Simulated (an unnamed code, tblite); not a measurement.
Cost and result up the ladder for cis-[Ni(H2O)2(en)2]2+ (C₄H₂₀N₄NiO₂²⁺) (31 atoms). The state is a triplet with charge 2. Geometry: PBE-D4/def2-SVP.

```xyz
31

Ni    0.044   -0.389    0.110
O    -1.059   -1.891    1.272
H    -0.662   -2.579    1.842
H    -2.015   -2.094    1.274
O     1.495   -2.012   -0.172
H     1.277   -2.962   -0.255
H     2.471   -1.988   -0.131
N    -1.404    1.054    0.639
C    -1.200    1.362    2.082
C     0.292    1.472    2.357
N     0.956    0.216    1.917
H    -1.314    1.924    0.091
H    -2.379    0.758    0.485
H    -1.726    2.289    2.391
H    -1.634    0.527    2.668
H     0.731    2.315    1.782
H     0.473    1.692    3.430
H     0.788   -0.515    2.626
H     1.978    0.345    1.913
N    -0.865   -1.011   -1.693
C    -0.450   -0.059   -2.757
C     1.015    0.300   -2.552
N     1.193    0.833   -1.173
H    -0.507   -1.950   -1.927
H    -1.891   -1.113   -1.697
H    -0.609   -0.470   -3.776
H    -1.086    0.848   -2.678
H     1.645   -0.608   -2.646
H     1.355    1.018   -3.327
H     0.894    1.821   -1.150
H     2.198    0.868   -0.945
```

The unnamed code on 2 threads of AMD EPYC 7R13 on a shared host and a share (18 GiB) of an NVIDIA H100 80GB HBM3; xTB runs through tblite. Times are rough, summed over both states, and most runs start from the orbitals of an earlier one. No level here is sound enough to serve as a yardstick. The other state is a singlet at its own geometry, which has other bonds, so the gap mixes isomer and spin.

The 6-31G sets use Cartesian d functions. The xTB rows come from tblite. B3LYP takes the VWN-RPA correlation. Correlated methods freeze 15 core orbitals; core or outer-core shells of Ni are correlated, in sets that lack core-valence functions. Single mean-field runs in def2-TZVP are fitted with def2-universal-jkfit. In the singlet geometry the species has come apart into loosely held pieces. The name describes the triplet; other states may take another shape.

Run but left out: HF/6-31G, PBE-QIDH/def2-TZVP (singlet: restricted singlet, unstable in another Hartree–Fock run and untested here); HF/def2-TZVP, MP2/def2-TZVP (singlet: restricted singlet, unstable towards broken spin symmetry).

Correlated methods converge slowly with the basis.

xTB has no spin-polarisation term.

| level | functions | wall time | singlet − triplet (eV) | remarks |
| --- | --- | --- | --- | --- |
| GFN2-xTB | 69 | – | 0.00 | – |
| GFN1-xTB | 89 | – | 0.09 | – |
| B3LYP-D4/def2-TZVP | 475 | 8.5 s | 0.00 | restricted SCF unstable in HF (singlet) |
| B3LYP-D4/6-31G | 159 | 9 s | 0.15 | restricted SCF unstable in HF (singlet) |
| PBE-D4/def2-TZVP (with forces) | 475 | 10 s | -0.72 | restricted SCF unstable in HF (singlet) |
| BLYP-D4/def2-TZVP | 475 | 10 s | -0.63 | restricted SCF unstable in HF (singlet) |
| r2SCAN-D4/def2-TZVP | 475 | 13 s | 0.07 | restricted SCF unstable in HF (singlet) |
| PBE0-D4/def2-TZVP (with forces) | 475 | 13 s | 0.17 | restricted SCF unstable in HF (singlet) |
| RPA@PBE/def2-TZVP | 475 | 17 s | 0.00 | restricted SCF unstable in HF (singlet) |
